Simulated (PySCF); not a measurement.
H2OSi, charge +1, doublet, geometry from GFN2-xTB (a state made from the parent by changing its charge; the spin is typed, not shown lowest).

Here is a job for PySCF.
```python
from pyscf import gto, scf, dft

mol = gto.Mole()
mol.atom = '''
    Si    0.062054   -0.406307    0.001369
    O    -0.162996    1.067245   -0.003595
    H    -0.860309   -1.589472    0.001903
    H     1.295528   -1.260200    0.007696
'''
mol.basis = 'cc-pvtz'
mol.charge = 1
mol.spin = 1
mol.verbose = 3
mol.build()

mf = dft.UKS(mol)
mf.xc = 'wb97x_v'
mf = mf.density_fit(auxbasis='def2-universal-jkfit')
mf.kernel()
```

Q: What does this run give for the HOMO energy, number of basis functions, <S^2>, nuclear repulsion energy?

A: 
| Quantity | Result |
|---|---|
| HOMO energy | -19.75 eV |
| number of basis functions | 92 |
| <S^2> | 0.762 |
| nuclear repulsion energy | 52.9616 Eh |

These values belong to the state on which the SCF converged, which isn't shown to be the lowest.
